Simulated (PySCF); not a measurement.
**Structure elucidation problem**

The spectra below were simulated for a compound C₇H₁₀N₂.

$^{1}$H NMR (400 MHz, computed): δ 8.34 (d, 1H), 8.24 (s, 1H), 7.27 (m, 1H), 6.81 (d, 1H), 3.10 (s, 6H).

$^{13}$C{$^{1}$H} NMR (computed): δ 147.0 (C), 142.9 (CH), 137.6 (CH), 128.3 (CH), 120.0 (CH), 42.2 (CH3, 2C).

Method: shielding tensors at PBE0/pcSseg-1 (GIAO), geometry: GFN2-xTB, in PySCF (a single conformation, no relativistic terms, gas phase, one averaged value for each set of equivalent atoms).

References, each an isolated molecule treated in the same way: $^{1}$H (σ = 31.72 ppm), $^{13}$C (σ = 186.93 ppm) against TMS.

Task: Which of these isomers gave the spectra?
A. C/N=C\C(C#N)=C(C)C
B. CN(C)c1cccnc1
C. C/C=C/[C@H](C#N)/C=N/C
D. Cc1cncn1C1CC1
E. CN(N)c1ccccc1
F. CCc1cc(C)cnn1

Result: B. 

The formula gives 4 degrees of unsaturation (1 ring in the answer). 6 carbon signals for 7 carbons: some carbons are equivalent by symmetry or fast rotation. Carbon types of the structure: 1 × C, 4 × CH, 2 × CH3, which accounts for all hydrogens. δC 147.0: aromatic carbon bearing nitrogen; the electronegative substituent deshields the carbon that carries it. δC 142.9, 137.6: aromatic CH next to a ring nitrogen. δC 128.3, 120.0: aromatic CH. δH 8.34, 8.24: hydrogen on an aromatic CH next to a ring nitrogen; ring current plus the neighbouring ring nitrogen. δH 3.10: hydrogen on a methyl carbon bonded to N; its carbon carries N, hence the downfield position.

The others: CN(N)c1ccccc1 would give 5 carbon signals, not 6; C/C=C/[C@H](C#N)/C=N/C would give 7 carbon signals, not 6; Cc1cncn1C1CC1 would give 6 signals for carbon-bound and other non-exchanging H, not 5; C/N=C\C(C#N)=C(C)C would give 7 carbon signals, not 6; CCc1cc(C)cnn1 would give 7 carbon signals, not 6.

Shifts are as computed. Against solution values, carbons near 30 ppm lie about +3 ppm off and those near 130 ppm about +5 ppm. Of 1211 compounds with measured shifts, 218 miss one by over three times the rms of a fit or turn the order of signals round; such compounds aren't used in these exercises. No couplings were computed; multiplicities are counted from neighbouring protons, with m where these are inequivalent, close in shift, in a saturated or five-membered ring or joined by F or P, and br s for small geminal =CH2 splittings.

Time and hardware: 6 timed runs behind this (PBE0/pcSseg-1 NMR shielding; inputs of 19 atoms) took 28 s to 1.7 min of wall time each (median 34 s), on one thread of AMD EPYC 9R14 or Arm Neoverse V1 (where recorded). Some hosts were shared with other jobs, which can slow a run.
